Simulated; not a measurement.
Values are calculated unless marked as measured or tabulated.
Md I, 101 electrons, occupied as [Rn] 5f13 7s2.

Code: a radial shooting solver on a logarithmic mesh with Libxc functionals. Model: Dirac Kohn-Sham, exchange-only PBE, spin-unpolarised, spherical densities, finite nucleus; open shells fill j = l - 1/2 first; Fermi nuclear charge, rms radius 5.89 fm (estimated from 0.836 A^(1/3) + 0.57 fm).

Energy parts (eV):
total: -974296.01
kinetic: 1263236.30
electron-nucleus: -2580827.01
Hartree: 358682.13
exchange: -15387.42

Orbitals (lengths in bohr, moments of r in powers of bohr; r(max) is where P^2 peaks):
orbital  occ.  eigenvalue (eV)    r(max)       <r^4>   <1/r>      <r^2>  small-component weight
1s1/2       2        -145764.4  0.006778   1.173e-07   146.4  0.0001990                1.59e-01
2s1/2       2        -28239.29   0.04183  0.00001510   37.89   0.002882                3.82e-02
2p1/2       2        -27366.37   0.02891   8.324e-06   37.99   0.001934                3.85e-02
2p3/2       4        -21207.90   0.03909  0.00001881   25.42   0.003088                3.12e-02
3s1/2       2        -7330.296    0.1188   0.0005366   13.61    0.01874                1.33e-02
3p1/2       2        -6920.132    0.1092   0.0004450   13.55    0.01663                1.33e-02
3p3/2       4        -5466.904    0.1292   0.0008031   10.21    0.02264                1.11e-02
3d3/2       4        -4821.235   0.09855   0.0004956   10.11    0.01678                1.10e-02
3d5/2       6        -4544.195    0.1037   0.0005823   9.509    0.01835                1.05e-02
4s1/2       2        -1961.188    0.2633     0.01041   5.839    0.08530                5.00e-03
4p1/2       2        -1768.806    0.2583     0.01031   5.737    0.08394                4.91e-03
4p3/2       4        -1372.549    0.2959     0.01736   4.593     0.1094                4.07e-03
4d3/2       4        -1068.997    0.2824     0.01726   4.421     0.1062                3.85e-03
4d5/2       6        -999.0575    0.2927     0.01977   4.209     0.1139                3.66e-03
4f5/2       6        -598.9891    0.2437     0.01816   3.973     0.1025                3.31e-03
4f7/2       8        -579.4440    0.2481     0.01936   3.894     0.1060                3.23e-03
5s1/2       2        -449.9228    0.5345      0.1680   2.656     0.3469                1.75e-03
5p1/2       2        -369.7169    0.5445      0.1927   2.546     0.3684                1.65e-03
5p3/2       4        -266.1803    0.6191      0.3298   2.105     0.4813                1.33e-03
5d3/2       4        -148.8227    0.6538      0.5043   1.886     0.5795                1.10e-03
5d5/2       6        -133.5724    0.6770      0.5906   1.799     0.6260                1.03e-03
6s1/2       2         -60.2357     1.121       4.221   1.096      1.703                4.19e-04
6p1/2       2         -36.3934     1.213       7.001  0.9694      2.143                3.32e-04
6p3/2       4         -20.9497     1.441       16.33  0.7684      3.214                2.19e-04
5f5/2       6          -5.3651    0.7971       5.336   1.263      1.447                5.50e-04
7s1/2       2          -3.5080     3.174       529.7  0.3215      17.68                3.51e-05
5f7/2       7          -3.2336    0.8148       7.612   1.215      1.624                5.15e-04

The highest occupied level is 5f7/2 at -3.234 eV. Summed over all electrons, <r^2> = 89.09 bohr^2, which gives a Langevin (diamagnetic) susceptibility term of -70.6 x 10^-6 cm^3/mol.

The run behind this took 0.29 s on one thread (processor not recorded).
